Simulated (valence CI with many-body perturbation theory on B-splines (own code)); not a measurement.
**Lv LI: one-electron terms**

Calculated by relativistic CI+MBPT: six valence electrons over a frozen Dirac-Fock core [Kr] 4d10 4f14, radial functions for each j: 9 s, 9 p, 8 d, 6 f, 3 g, 1 h, with the one-electron correlation potential Σ1 (screened to all orders), the two-electron term Σ2, the three-electron term Σ3, Breit, model QED; selected single and double excitations, second order for the rest, scaled by the run's own slope (own B-spline code, finite nucleus).

The last digits are not significant, and no measured levels were compared; by estimate large intervals hold to a few tenths of a per cent, small ones and those within an open d or f shell to about a per cent. The list stops below the first excitations out of the core. The start configuration was taken from a lighter ion of the sequence.

These are the spectroscopic orbitals of the CI (the correlating ones are not listed), shaped by the core and the other valence electrons. h is the expectation value of the core's Dirac-Fock operator, without the valence repulsion; Σ1 is computed up to l = 3 at one energy for each symmetry, that of its lowest orbital but kept below the first core excitation, so for empty shells it is not the orbital's own correlation shift; Breit and QED include the response of the core, and the two lowest orbitals of each symmetry also the frequency dependence of Breit exchange, which makes a step in that column.

| Orbital | h (hartree) | Σ1 (cm⁻¹) | Breit (cm⁻¹) | QED (cm⁻¹) | ⟨r⟩ (bohr) |
| --- | --- | --- | --- | --- | --- |
| 5s1/2 | -108.92 | -29377 | 31912 | 21193 | 0.3985 |
| 6s1/2 | -67.635 | -10357 | 14702 | 10000 | 0.6454 |
| 7s1/2 | -46.203 | -5025 | 7826 | 5462 | 0.9528 |
| 8s1/2 | -33.589 | -2891 | 4755 | 3338 | 1.317 |
| 5p1/2 | -104.42 | -30764 | 48315 | 5317 | 0.3997 |
| 6p1/2 | -65.289 | -10827 | 22386 | 2504 | 0.6541 |
| 7p1/2 | -44.842 | -5334 | 11885 | 1391 | 0.9667 |
| 8p1/2 | -32.731 | -3092 | 7292 | 857 | 1.337 |
| 5p3/2 | -91.168 | -19840 | 18000 | 5133 | 0.4621 |
| 6p3/2 | -58.706 | -7962 | 8870 | 2567 | 0.7313 |
| 7p3/2 | -41.064 | -4167 | 6095 | 1476 | 1.059 |
| 8p3/2 | -30.357 | -2498 | 3827 | 930 | 1.444 |
| 5d3/2 | -84.334 | -18859 | 16012 | -482 | 0.4671 |
| 6d3/2 | -55.058 | -7937 | 8065 | -223 | 0.7489 |
| 7d3/2 | -38.899 | -4297 | 4731 | -125 | 1.087 |
| 5d5/2 | -82.146 | -16975 | 10791 | 292 | 0.4817 |
| 6d5/2 | -53.921 | -7285 | 5439 | 165 | 0.7662 |
| 7d5/2 | -38.227 | -3971 | 3285 | 102 | 1.107 |
| 5f5/2 | -73.914 | -16123 | 6380 | -844 | 0.4833 |
| 6f5/2 | -49.624 | -7053 | 3426 | -444 | 0.7826 |
| 5f7/2 | -73.273 | -15158 | 3599 | -442 | 0.4891 |
| 6f7/2 | -49.279 | -6607 | 1841 | -230 | 0.7891 |
| 5g7/2 | -65.476 |  | 2076 | -268 | 0.4722 |
| 5g9/2 | -65.34 |  | 515 | -135 | 0.4744 |

Among the shells of the start configuration 5s2 5p4, Σ1 is largest in size for 5p1/2, where it is 0.13 % of h.

Lowest root of each symmetry, sizes in configuration state functions:

```json
{"J": "0", "Parity": "even", "Roots": "3", "Reference": "19", "Variational": "18987", "Second order": "661670", "Change by selected CI (cm⁻¹)": "-20361", "Change by second order (cm⁻¹)": "-14"}
{"J": "1", "Parity": "even", "Roots": "2", "Reference": "37", "Variational": "38784", "Second order": "1593046", "Change by selected CI (cm⁻¹)": "-16704", "Change by second order (cm⁻¹)": "-42"}
{"J": "2", "Parity": "even", "Roots": "4", "Reference": "56", "Variational": "59999", "Second order": "2886918", "Change by selected CI (cm⁻¹)": "-17011", "Change by second order (cm⁻¹)": "-31"}
{"J": "3", "Parity": "even", "Roots": "1", "Reference": "45", "Variational": "40506", "Second order": "1910329", "Change by selected CI (cm⁻¹)": "-27112", "Change by second order (cm⁻¹)": "-93"}
{"J": "4", "Parity": "even", "Roots": "1", "Reference": "35", "Variational": "44962", "Second order": "1941705", "Change by selected CI (cm⁻¹)": "-27773", "Change by second order (cm⁻¹)": "-99"}
{"J": "0", "Parity": "odd", "Roots": "2", "Reference": "19", "Variational": "22147", "Second order": "445415", "Change by selected CI (cm⁻¹)": "-23751", "Change by second order (cm⁻¹)": "-16"}
{"J": "1", "Parity": "odd", "Roots": "3", "Reference": "51", "Variational": "58084", "Second order": "1408884", "Change by selected CI (cm⁻¹)": "-24385", "Change by second order (cm⁻¹)": "-35"}
{"J": "2", "Parity": "odd", "Roots": "3", "Reference": "66", "Variational": "57958", "Second order": "2238979", "Change by selected CI (cm⁻¹)": "-23944", "Change by second order (cm⁻¹)": "-85"}
{"J": "3", "Parity": "odd", "Roots": "3", "Reference": "66", "Variational": "53558", "Second order": "3015185", "Change by selected CI (cm⁻¹)": "-25056", "Change by second order (cm⁻¹)": "-134"}
{"J": "4", "Parity": "odd", "Roots": "2", "Reference": "56", "Variational": "52061", "Second order": "3024679", "Change by selected CI (cm⁻¹)": "-24125", "Change by second order (cm⁻¹)": "-102"}
```

The run behind this took 9.1 min (wall time) on one thread of Intel Xeon at 2.3 GHz. The host was shared, so the time is rough.
